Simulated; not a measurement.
Species: the actinium ion Ac+. Configuration: [Rn] 7s2. All-electron calculation, non-relativistic Kohn-Sham, PBE, spin-polarised, spherical densities, point nucleus; relativity is left out, which matters for an element this heavy. Program: a radial shooting solver on a logarithmic mesh with Libxc functionals.

Normalised radial functions P(r) = r R(r), r in bohr:

r,6s,7s
0.000662,0.0185,0.0072
0.0009116,0.0249,0.0096
0.001255,0.0332,0.0129
0.001729,0.0437,0.0170
0.002381,0.0567,0.0220
0.003279,0.0715,0.0278
0.004515,0.0871,0.0338
0.006218,0.1003,0.0389
0.008563,0.1056,0.0410
0.01179,0.0948,0.0368
0.01624,0.0583,0.0226
0.02236,-0.0093,-0.0036
0.0308,-0.0969,-0.0376
0.04241,-0.1642,-0.0637
0.05841,-0.1441,-0.0559
0.08044,0.0041,0.0017
0.1108,0.1967,0.0764
0.1525,0.2099,0.0811
0.2101,-0.0715,-0.0285
0.2893,-0.3342,-0.1294
0.3984,-0.1175,-0.0421
0.5487,0.3884,0.1530
0.7556,0.4095,0.1449
1.041,-0.2506,-0.1259
1.433,-0.8459,-0.2972
1.973,-0.8106,-0.0832
2.718,-0.3993,0.3384
3.742,-0.1047,0.5723
5.154,-0.0133,0.4617
7.097,-0.0006,0.1980
9.774,0.0000,0.0421
13.46,0.0000,0.0036

6s: eigenvalue -39.809 eV, 5 radial nodes at r = 0.0216, 0.0799, 0.197, 0.429, 0.939 bohr, <r> = 1.79 bohr, 90 % of the charge inside 2.53 bohr. 7s: eigenvalue -8.463 eV, 6 radial nodes at r = 0.0216, 0.0799, 0.197, 0.427, 0.912, 2.11 bohr, <r> = 4.32 bohr, 90 % of the charge inside 6.12 bohr.

Timing: the calculation behind this took 0.26 s of wall time on one thread (processor not recorded).
